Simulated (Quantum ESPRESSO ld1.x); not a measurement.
The numbers below are computed, except where a source is named.
All-electron atom: Md31+ in [Xe] 4f14 5d2. Code: ld1.x of Quantum ESPRESSO 7.5. Model: scalar-relativistic Kohn-Sham, revPBE, spin-unpolarised, spherical densities, point nucleus.

Radial electron density D(r) = 4 pi r^2 rho(r):

r (bohr)   D(r) (e/bohr)
0.000647           22.48
0.0007354          26.22
0.0008425          30.81
0.0009576          35.74
0.001097           41.70
0.001247           48.03
0.001417           55.08
0.001624           63.36
0.001845           71.88
0.002114           81.62
0.002403           91.31
0.002753           101.9
0.003129           112.0
0.003556           121.8
0.004074           131.4
0.00463            139.2
0.005305           145.7
0.006029           149.7
0.006908           151.3
0.007851           150.1
0.008923           146.8
0.01022            141.5
0.01162            136.1
0.01331            131.6
0.01513            130.5
0.01733            134.1
0.0197             143.0
0.02239            156.8
0.02565            174.4
0.02916            190.3
0.0334             201.8
0.03796            203.9
0.04349            196.0
0.04943            181.9
0.05618            167.6
0.06437            160.3
0.07316            165.3
0.08382            180.6
0.09526            195.2
0.1091             198.5
0.124              184.5
0.141              158.9
0.1615             134.2
0.1836             126.0
0.2103             133.9
0.239              144.6
0.2739             142.5
0.3113             122.8
0.3538             93.48
0.4053             65.33
0.4606             48.49
0.5278             38.35
0.5998             30.27
0.6872             20.36
0.781              11.37
0.8877             5.001
1.017              1.566
1.156             0.3890
1.324            0.06193
1.505           0.007548
1.724          0.0005170

D(r) has 4 maxima, at r = 0.00696, 0.0368, 0.105, 0.253 bohr, and minima at 0.0148, 0.0649, 0.182 bohr, inside which lie 1.81, 10.65, 30.16 electrons.

The run behind this needed 0.69 s on one thread (processor not recorded).
